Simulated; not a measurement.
Q: Isoelectronic series with 58 electrons, all held in the configuration [Xe] 4f1 5d1 6s2, which need not be the ground one along the series. Method: scalar-relativistic Kohn-Sham, PBE, spin-polarised, spherical densities, finite nucleus; open shells are filled with parallel spins first (spin-orbit coupling, left out, can overturn this in heavy ions); Fermi nuclear charge, rms radius of each element as measured or else 0.836 A^(1/3) + 0.57 fm; computed with a radial shooting solver on a logarithmic mesh with Libxc functionals. Total energies (hartree) and mean radii <r> (bohr) (* marks an orbital that is empty in some or all of the ions):

ion,E (hartree),4f down*,5d up,6s down
Ce,-8860.0509,1.107,2.908,4.418
Nd2+,-9621.7660,0.8604,2.091,3.251
Sm4+,-10420.0893,0.7419,1.741,2.689
Gd6+,-11255.4361,0.6627,1.520,2.332
Er10+,-13039.0959,0.5563,1.237,1.877
Yb12+,-13988.5116,0.5174,1.137,1.719
Hf14+,-14977.1677,0.4845,1.054,1.588
W16+,-16005.7601,0.4562,0.9842,1.477
Os18+,-17075.0017,0.4314,0.9238,1.381
Pt20+,-18185.7539,0.4094,0.8709,1.298
Hg22+,-19338.8304,0.3898,0.8243,1.225
Pb24+,-20535.1935,0.3722,0.7827,1.160
Po26+,-21775.8017,0.3562,0.7453,1.101
Rn28+,-23061.6099,0.3416,0.7115,1.048
Ra30+,-24394.1884,0.3282,0.6808,0.9992
Th32+,-25774.4872,0.3159,0.6528,0.9548
U34+,-27203.9267,0.3045,0.6270,0.9140
Pu36+,-28684.2036,0.2940,0.6032,0.8763
Cm38+,-30217.5761,0.2842,0.5812,0.8413
Cf40+,-31804.5457,0.2750,0.5608,0.8087
Fm42+,-33447.5131,0.2665,0.5418,0.7782

Estimate the row of Dy8+.

A: E (hartree) -12128.2574; 4f down* 0.6034; 5d up 1.360; 6s down 2.075.

Time and hardware: 22 timed runs behind this took 0.34 to 0.37 s of wall time each (median 0.35 s), on one thread (processor not recorded).
